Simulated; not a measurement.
Input (PBE0/def2-TZVPD):

Input:
```yaml
crystal:
  periodic: [false, false, false]
  atoms:
    - {symbol: Cu, position_ang: [0.00000000, 0.00000000, 0.00000000]}
    - {symbol: F, position_ang: [-0.00000000, -0.00000000, -1.81163028]}
    - {symbol: F, position_ang: [0.00000000, 0.00000000, 1.81163028]}
basis:
  gaussian:
    orbitals: def2-TZVPD
hamiltonian:
  xc: {name: PBE0}
total_charge: -1
output: {forces: true}
```

Output:

```
Functional definition: PBE0
integrals: 0.05 GiB planned
942 factors; their error is unknown
mean field: 0.45 GiB planned
mean field evaluation 1: about -50056.7719 eV, gradient 1.2e2 eV
mean field evaluation 2: about -50018.2224 eV, gradient 2.6e2 eV
mean field evaluation 4: about -50068.5781 eV, gradient 1.2e1 eV
mean field evaluation 8: about -50068.7632 eV, gradient 1.4e-1 eV
mean field evaluation 16: about -50068.8956 eV, gradient 5.2e-5 eV
mean field -50068.89560866 eV, -1839.9979757018 hartree, gradient 2.4e-5 eV, S^2 0.000000; 0 other end points of the search recorded, 0 dependent functions left out
the calculation of the forces begins
reference -50068.89563863 eV, -1839.9979768032 hartree; 24, 24 occupied and 104, 104 virtual orbitals, 942 factors
Total energy: -50068.89563863 eV, -1839.9979768032 hartree
Atom 0 at     0.000000     0.000000     0.000000 Å, force    -0.000000     0.000000     0.000000 eV/Å
Atom 1 at    -0.000000    -0.000000    -1.811630 Å, force     0.000000    -0.000000     0.093742 eV/Å
Atom 2 at     0.000000     0.000000     1.811630 Å, force     0.000000    -0.000000    -0.093742 eV/Å
Dipole moment:     0.000000     0.000000    -0.000000 e Å
```
